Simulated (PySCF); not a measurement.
Input for PySCF:
```python
from pyscf import gto, scf, dft

mol = gto.M(
    atom='''
C     2.03808546   -0.02374396    0.44977087
C     1.36904168    0.21242418   -0.83209906
O    -0.00176593   -0.27401931   -0.86901034
C    -0.76179058    0.01957514    0.18237362
C    -2.16946993   -0.48643755   -0.00846824
O    -0.36942001    0.61570237    1.15131265
H     2.45168114    0.78541232    1.01386328
H     2.01397120   -1.00413598    0.88465910
H     1.83135593   -0.34816588   -1.65651272
H     1.35380727    1.27771201   -1.08252519
H    -2.17785247   -1.31986617   -0.70358173
H    -2.77431590    0.32152721   -0.41601349
H    -2.58435942   -0.77685491    0.95222934
''',
    basis='sto-3g',
    spin=1,
    verbose=4,
)

mf = dft.UKS(mol)
mf.xc = 'bhandhlyp'
mf.kernel()
mf.analyze()
```

Task: Give the HOMO energy at the level BHANDHLYP/STO-3G (PySCF).

Result: -5.37 eV

Task: What is the computed total energy (BHANDHLYP/STO-3G)?

Result: -605.744188 Ry

Task: What <S^2> does BHANDHLYP/STO-3G give?

Result: 0.756

Task: Estimate the number of basis functions that BHANDHLYP/STO-3G returns for this input.

Result: 37

Task: Give the dipole moment at the level BHANDHLYP/STO-3G.

Result: 1.06 D

Task: What nuclear repulsion energy does BHANDHLYP/STO-3G give?

Result: 241.1920 Eh

These values belong to the state on which the SCF converged, which isn't shown to be the lowest.
